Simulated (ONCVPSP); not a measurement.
## PBE ONCV dataset for bismuth (Bi), scalar-relativistic all-electron reference.

```json
{
 "Element": "bismuth (Bi)",
 "Generator": "ONCVPSP 4.0.1",
 "Type": "optimised norm-conserving Vanderbilt (ONCV)",
 "Functional": "PBE",
 "Relativity": "scalar-relativistic",
 "Frozen core": "[Xe] 4f14 5d10",
 "Valence charge": "5",
 "Reference configuration": "6s2 6p2.5 (charge +0.5)",
 "Partial waves": "6s: rc 1.95 bohr, ncon 3, nbas 7, qcut 2.8 1/bohr, 2 projectors, debl 1.5 Ha; 6p: rc 2.55 bohr, ncon 4, nbas 7, qcut 3.4 1/bohr, 2 projectors, debl 2.7 Ha; d scattering state at 0.1 Ha: rc 2.05 bohr, ncon 4, nbas 7, qcut 4.3 1/bohr, 1 projector",
 "Local potential": "polynomial inside 1.45 bohr (lpopt 5, dvloc0 0 Ha)",
 "Core correction": "Teter function, fcfact 4.5, rcfact 1.6"
}
```

Is a potential produced?

No. ONCVPSP 4.0.1 stopped with "optimize: ERROR ps0norm > uunorm, code will stop": the continuity conditions at rc already need more norm inside rc than the all-electron wave has, so norm conservation cannot be met. It happened in the d channel.

Run time: the ONCVPSP run behind this lasted 1.9 s of wall time on one thread (processor not recorded).
